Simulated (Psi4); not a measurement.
Psi4 was given this input:
```
memory 2 GB

molecule mol {
1 3
  F     0.000000    0.000000    0.000000
}

set basis pcseg-1
set reference uks

energy('pbe')
print_variables()
```

What <S^2> does PBE/pcseg-1 (Psi4 1.11) give?

2.002

What is the computed total energy (PBE/pcseg-1)?

-98.956546 Ha

Give the number of basis functions at the level PBE/pcseg-1.

14

These values belong to the state on which the SCF converged, which isn't shown to be the lowest.
